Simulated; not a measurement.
Basis-set extrapolation for `C=N[SiH](N)Cl` (PBE0-D4/def2-TZVP geometry, frozen core). Multiplicity 1, RHF reference.

```
                      def2-TZVPP   def2-QZVPP
                 HF  -898.291883  -898.321227
    MP2 correlation    -0.877734    -0.947201
CCSD(T) correlation    -0.960543      not run
```

Energies in hartree. Use E(X) = E(∞) + A·exp(−7.88·√X) for Hartree–Fock and E(X) = E(∞) + B·X^(−2.97) for correlation, with X = 3 and 4, and add CCSD(T) minus MP2 of the smaller set to the MP2 limit.

**Question.** What is the CCSD(T) energy at the basis-set limit?

**Answer.** HF limit: -898.321227 + (-0.029344) × 0.13774 = -898.32527. MP2 limit: -0.947201 + (-0.069467) × 0.74074 = -0.99866. Higher-order term: -0.960543 − (-0.877734) = -0.08281. Total: -899.40674 hartree, 4.20 eV below CCSD(T)/def2-TZVPP.

Wall-clock times of runs on this molecule (10 atoms): PBE0-D4/def2-TZVPP single point, 2.9 s; PBE0-D4/def2-TZVP vibrational analysis, 2.2 min. They ran on 4 threads of Arm Neoverse V2. The hosts were shared, so the times are rough. The program was a development build.
